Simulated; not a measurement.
(1) Predict a relaxed structure of Ag(IH)(OH) (C3H5AgN2O), charge 0, singlet, at r2SCAN-D4/def2-SVP.

## Answers

(1) 
```xyz
12

Ag   -1.869    0.395    1.179
C    -0.214    0.048    0.082
C     1.221   -0.208   -1.679
C     1.930   -0.446   -0.539
N    -0.067    0.087   -1.270
N     1.036   -0.283    0.504
O    -3.549    0.756    2.145
H    -0.839    0.311   -1.888
H     1.523   -0.224   -2.723
H     2.973   -0.711   -0.391
H     1.258   -0.392    1.487
H    -3.403    0.666    3.096
```
Point group Cs (tolerance 0.1 Å). The metal has 2 neighbours: C 2.02 Å, O 1.97 Å. This is one stationary point.

In the def2 sets Ag takes a core potential; there is no spin–orbit coupling. The relaxation made no stability test and no search for a lower SCF solution. No other spin state of charge 0 was run.

Cost: the r2SCAN-D4/def2-SVP relaxation behind this (12 atoms in its input) took 16 s of wall time on 4 threads of Arm Neoverse V2. The host was shared, so the time is rough. The program was a development build.
